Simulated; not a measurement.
Reactions of `[GeH3][TeH]`.

Gas-phase electronic energies from the program, PBE0-D4/def2-TZVP geometries. CCSD(T)/CBS adds triple-zeta CCSD(T) − MP2 to the extrapolated MP2 energy (def2 sets, frozen cores). This one scheme is used for every species. Elements past krypton have def2 core potentials. For Ge, Te outer-core shells are correlated without core-valence functions, which leaves a few kJ/mol of doubt a bond. Scalar relativity is left out up to krypton. One conformer a species, not always the lowest.

(1) Order these by ΔE at CCSD(T)/CBS, lowest first. (Best estimate.)
A. `[GeH3][TeH]` + `FCCl` → `FC(Cl)[TeH]` + GeH₄
B. `[GeH3][TeH]` + `N=C(O)[SiH3]` → `N=[C](O)[GeH3]` + `[SiH3][TeH]`
C. `[GeH3][TeH]` → H₂Te + `[GeH2]`
D. `[GeH3][TeH]` + `CCC` → `CC(C)[TeH]` + GeH₄

Largest T1 diagnostic: 0.014, for `N=C(O)[SiH3]`.

Answers

(1) B (+12.3 kJ/mol), D (+90.9 kJ/mol), A (+115.8 kJ/mol), C (+234.9 kJ/mol).

Wall-clock times of runs on species here: PBE0-D4/def2-TZVP vibrational analysis (10 runs), 1.5 s to 3 min each. They ran on 2 to 4 threads of various Arm Neoverse and Intel Xeon processors (where recorded). Some shared hosts; development build.
